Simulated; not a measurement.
All-electron atom: the californium ion Cf2+ in [Rn] 5f10. Method: non-relativistic Kohn-Sham, MS2 meta-GGA, spin-polarised, spherical densities, point nucleus; open shells are filled with parallel spins first (spin-orbit coupling, left out, can overturn this in heavy ions); meta-GGA in the generalised Kohn-Sham scheme; relativity is left out, which matters for an element this heavy; computed with a radial shooting solver on a logarithmic mesh with Libxc functionals.

Normalised radial functions P(r) = r R(r), r in bohr:

```
   r/bohr * 6s up, o 6p down, + 5f up (the largest magnitude, 1.05, reaches the edge; | marks zero, & curves that meet)
0.0006878                             &*
0.0009247                             &*
 0.001243                             &*
 0.001671                             &*
 0.002247                             & *
 0.003021                             & *
 0.004062                             & *
 0.005461                             +o *
 0.007342                             +o *
 0.009872                             +o *
  0.01317                             + &
   0.0177                             +* o
   0.0238                            *+   o
    0.032                         *   +   o
  0.04302                        *    |+ o
  0.05784                          *  |o+
  0.07776                          o  |*  +
   0.1046                       o     |     *+
   0.1406                         o   |    *     +
    0.189                           * |  o          +
   0.2541                    *        |       o    +
   0.3416                         *   |  o+
   0.4593                    + o      |        *
   0.6175       +          o          |           *
   0.8302  +                        *o|
    1.116      +  *                   |              o
    1.501    *        +               |                      o
    2.018            *       +        |                  o
    2.713                      *  +   |         o
    3.647                           *+|   o
    4.903                             &o
```

6s up: eigenvalue -51.241 eV, 5 radial nodes at r = 0.0195, 0.0720, 0.176, 0.376, 0.801 bohr, <r> = 1.55 bohr, 90 % of the charge inside 2.21 bohr. 6p down: eigenvalue -34.505 eV, 4 radial nodes at r = 0.0613, 0.168, 0.377, 0.839 bohr, <r> = 1.77 bohr, 90 % of the charge inside 2.56 bohr. 5f up: eigenvalue -25.950 eV, 1 radial node at r = 0.378 bohr, <r> = 1.07 bohr, 90 % of the charge inside 1.70 bohr.

Timing: the run behind this needed 0.22 s on one thread (processor not recorded).
